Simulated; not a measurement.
Task: Coulomb parameter of the 4d shell of the rhodium ion Rh+ in the model configuration [Kr] 4d7 5s1, as a second difference U = [E(n + 1) + E(n - 1) - 2 E(n)] / (1)^2 with all orbitals relaxed. "Bare": the charge of the atom changes with n. "Screened": the 5s shell takes up the change at fixed total charge, which measures U(4d,4d) + U(5s,5s) - 2 U(4d,5s). All-electron calculation, scalar-relativistic Kohn-Sham, PBE, spin-unpolarised, spherical densities, point nucleus. Program: a radial shooting solver on a logarithmic mesh with Libxc functionals. Estimate both.

Result: U(bare) = 11.767 eV, U(screened by 5s) = 1.876 eV, against the Slater integral F0(4d,4d) = 16.774 eV with frozen orbitals.

Timing: 5 timed runs behind this needed 0.1 to 0.12 s of wall time each (median 0.11 s), on one thread of Arm Neoverse V2. The hosts were shared, so the times are rough.
